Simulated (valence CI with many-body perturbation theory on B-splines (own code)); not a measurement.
## Bk⁸³⁺: calculated level list

Level of theory: relativistic CI+MBPT: four valence electrons over a frozen Dirac-Fock core [Ne], a basis of 11 s, 11 p, 10 d, 8 f, 5 g, 2 h functions for each j, with the one-electron correlation potential Σ1, the two-electron term Σ2, the three-electron term Σ3, Breit, model QED; selected CI, second order for the rest, scaled by the run's own slope (own B-spline code, finite nucleus).

The last digits are not significant, and no measured levels were compared; by estimate large intervals hold to a few tenths of a per cent, small ones and those within an open d or f shell to about a per cent. Among the levels kept, up to 590 cm⁻¹ of a level comes from second order outside the variational space, and about a tenth of that is noise between levels of different J, which matters for small intervals.

Levels 136 to 165 of 165, with energies above the lowest level, (3s^2 3p1/2^2) J=0. "Leading %" is the weight of the configuration and term that name the level; weights of strongly mixed levels are sums over their largest components and can fall short. In the jj column 3d3/2^4 stands for four electrons in 3d with j = 3/2. Lifetimes count E1, E2, E3, M1 and M2 decay at the calculated energies, and are blank where another channel may lead or the interval is too uncertain; long ones can be off by a factor of two.

```tsv
No.	Configuration	Term	J	E (eV)	Leading %	Lifetime	Second component	Leading jj
136	3p3 3d	3F°	2	4944.6	37	29.5 fs	18 % 3p3 3d 3D°	3p1/2 3p3/2^2 3d3/2 (81 %)
137	3p3 3d	5D°	1	4952.3	39	24.7 fs	37 % 3p3 3d 3D°	3p1/2 3p3/2^2 3d3/2 (89 %)
138	3p3 3d	5D°	0	4959.4	48	26.4 fs	21 % 3p3 3d 3P°	3p1/2 3p3/2^2 3d3/2 (88 %)
139	3p3 3d	3F°	3	4965.2	32	22.4 fs	29 % 3p3 3d 3G°	3p1/2 3p3/2^2 3d3/2 (92 %)
140	3p3 3d	3G°	4	4967.1	42	26.5 fs	33 % 3p3 3d 1G°	3p1/2 3p3/2^2 3d3/2 (83 %)
141	3s 3p2 3d	3P	0	4967.2	69	93.0 fs	26 % 3s 3p2 3d 1S	3s 3p3/2^2 3d5/2 (98 %)
142	3s 3p2 3d	3P	1	4976.7	43	51.0 fs	18 % 3s 3p2 3d 3S	3s 3p3/2^2 3d5/2 (99 %)
143	3s 3p2 3d	3D	3	4978.2	41	62.9 fs	20 % 3s 3p2 3d 1F	3s 3p3/2^2 3d5/2 (99 %)
144	3p3 3d	5D°	2	4985.3	19	21.7 fs	12 % 3s 3p 3d2 5F°	3p1/2 3p3/2^2 3d3/2 (53 %)
145	3s 3p 3d2	5D°	1	4986.0	25	21.1 fs	13 % 3s 3p 3d2 5F°	3s 3p3/2 3d3/2^2 (67 %)
146	3p3 3d	3D°	3	4994.2	14	25.5 fs	11 % 3s 3p 3d2 5F°	3p1/2 3p3/2^2 3d3/2 (50 %)
147	3p3 3d	3F°	2	4996.1	57	22.2 fs	16 % 3p3 3d 1D°	3p1/2 3p3/2^2 3d3/2 (84 %)
148	3s 3p2 3d	3P	2	5001.8	34	71.1 fs	29 % 3s 3p2 3d 3D	3s 3p3/2^2 3d5/2 (98 %)
149	3s 3p2 3d	3D	3	5002.2	74	30.8 fs	6 % 3s 3p2 3d 3F	3s 3p3/2^2 3d5/2 (99 %)
150	3s 3p 3d2	5D°	0	5007.6	66	16.7 fs	20 % 3s 3p 3d2 3P°	3s 3p3/2 3d3/2^2 (88 %)
151	3s 3p2 3d	3F	4	5008.1	60	18.7 fs	17 % 3s 3p2 3d 1G	3s 3p3/2^2 3d5/2 (99 %)
152	3s 3p 3d2	5G°	3	5018.2	14	15.6 fs	12 % 3s 3p 3d2 5F°	3s 3p3/2 3d3/2^2 (68 %)
153	3s 3p2 3d	3D	3	5021.0	50	22.0 fs	17 % 3s 3p2 3d 1F	3s 3p3/2^2 3d5/2 (99 %)
154	3p3 3d	3S°	1	5023.0	16	17.8 fs	16 % 3p3 3d 3P°	3p1/2 3p3/2^2 3d3/2 (64 %)
155	3s 3p 3d2	3F°	4	5023.2	24	18.0 fs	22 % 3s 3p 3d2 3G°	3s 3p3/2 3d3/2^2 (83 %)
156	3s 3p2 3d	1D	2	5023.4	45	34.3 fs	29 % 3s 3p2 3d 3D	3s 3p3/2^2 3d5/2 (99 %)
157	3s 3p 3d2	5F°	2	5025.9	15	16.9 fs	12 % 3p3 3d 3D°	3s 3p3/2 3d3/2^2 (61 %)
158	3p3 3d	3D°	1	5036.5	21	13.4 fs	16 % 3s 3p 3d2 5D°	3p1/2 3p3/2^2 3d3/2 (68 %)
159	3s 3p2 3d	1P	1	5040.9	36	20.1 fs	29 % 3s 3p2 3d 3P	3s 3p3/2^2 3d5/2 (98 %)
160	3s 3p2 3d	1D	2	5057.6	34	18.3 fs	26 % 3s 3p2 3d 3P	3s 3p3/2^2 3d5/2 (98 %)
161	3s 3p 3d2	3P°	2	5058.1	25	14.0 fs	15 % 3s 3p 3d2 5P°	3s 3p3/2 3d3/2^2 (71 %)
162	3s 3p 3d2	3D°	1	5073.9	25	10.9 fs	11 % 3s 3p 3d2 1P°	3s 3p3/2 3d3/2^2 (77 %)
163	3s 3p 3d2	3F°	2	5075.0	38	10.4 fs	14 % 3s 3p 3d2 1D°	3s 3p3/2 3d3/2^2 (84 %)
164	3s 3p 3d2	3G°	3	5082.3	31	9.91 fs	12 % 3s 3p 3d2 1F°	3s 3p3/2 3d3/2^2 (74 %)
165	3s 3p 3d2	3P°	1	5121.0	19	9.32 fs	16 % 3s 3p 3d2 1P°	3s 3p3/2 3d3/2^2 (78 %)
```

Cost: the calculation behind this needed 1.7 min (wall time) on one thread of Arm Neoverse V2. The host was shared, so the time is rough.
